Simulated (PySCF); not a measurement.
**Magnetisability: `[CH3][Be]1([CH3])<-[n]2ccccc2-c2cccc[n]->12`, C12H14BeN2**

Geometry:
| atom | x (Å) | y (Å) | z (Å) |
| --- | --- | --- | --- |
| Be1 | 1.126 | 0.000 | 0.794 |
| C2 | 0.976 | -0.011 | 2.618 |
| H3 | -0.061 | 0.047 | 2.937 |
| H4 | 1.491 | 0.820 | 3.088 |
| H5 | 1.386 | -0.913 | 3.062 |
| C6 | 2.801 | 0.009 | 0.062 |
| H7 | 2.768 | -0.060 | -1.022 |
| H8 | 3.416 | -0.817 | 0.405 |
| H9 | 3.351 | 0.914 | 0.297 |
| N10 | 0.172 | 1.248 | 0.118 |
| C11 | 0.287 | 2.566 | 0.202 |
| C12 | -0.585 | 3.435 | -0.415 |
| C13 | -1.640 | 2.902 | -1.162 |
| C14 | -1.765 | 1.534 | -1.253 |
| C15 | -0.836 | 0.720 | -0.595 |
| C16 | -0.836 | -0.719 | -0.596 |
| C17 | -1.767 | -1.532 | -1.252 |
| C18 | -1.643 | -2.900 | -1.161 |
| C19 | -0.588 | -3.434 | -0.416 |
| C20 | 0.286 | -2.566 | 0.199 |
| N21 | 0.172 | -1.248 | 0.116 |
| H22 | 1.118 | 2.916 | 0.793 |
| H23 | -0.458 | 4.501 | -0.322 |
| H24 | -2.342 | 3.554 | -1.660 |
| H25 | -2.568 | 1.095 | -1.823 |
| H26 | -2.572 | -1.093 | -1.820 |
| H27 | -2.348 | -3.551 | -1.657 |
| H28 | -0.461 | -4.501 | -0.324 |
| H29 | 1.120 | -2.917 | 0.787 |

Method used: GIAO B3LYP/def2-SVP magnetisability, rotational g tensor and spin-rotation constants, non-relativistic, gas phase (PySCF 2.14.0). Geometry: GFN2-xTB.

Q: How diamagnetic is it, and how anisotropic?

A: Isotropic -2297 × 10⁻³⁰ J/T², or -138.3 × 10⁻⁶ cm³/mol; principal values -3715, -1598, -1578 × 10⁻³⁰ J/T², anisotropy 2127 × 10⁻³⁰ J/T² (root of half the summed squared differences of the principal values). The susceptibility is in cgs units.

Q: Split it along the inertial axes a, b, c into diamagnetic and paramagnetic parts about the centre of mass, with the quadrupole moment.

A: 
```csv
axis,χ (10⁻⁶ cm³/mol),diamagnetic (10⁻⁶ cm³/mol),paramagnetic (10⁻⁶ cm³/mol),summed x² of all electrons (Å²),quadrupole Θ (D Å)
a,-96.2,-1550.7,1454.5,479.3,+32.96
b,-95.0,-2344.7,2249.7,292.1,-12.45
c,-223.7,-3272.8,3049.1,73.4,-20.50
```
Anisotropies 2χaa − χbb − χcc = +126.3 and 2χbb − χaa − χcc = +129.8 × 10⁻⁶ cm³/mol. Θ is traceless in Buckingham's convention.

Q: And the rotational g tensor?

A: 
| axis | rotational constant (GHz) | g | nuclear part | electronic part |
| --- | --- | --- | --- | --- |
| a | 0.9258 | -0.0326 | 0.6000 | -0.6326 |
| b | 0.5452 | -0.0127 | 0.5636 | -0.5763 |
| c | 0.3864 | +0.0152 | 0.5687 | -0.5535 |

Asymmetric top; isotopes 9Be, 12C, 1H, 14N; no vibrational averaging.

Time and hardware: the PySCF run behind this (29 atoms in its input) took 3.3 min of wall time on one thread of Intel Xeon at 2.7 GHz, with a peak memory of 1.4 GiB. The host was shared with other jobs.
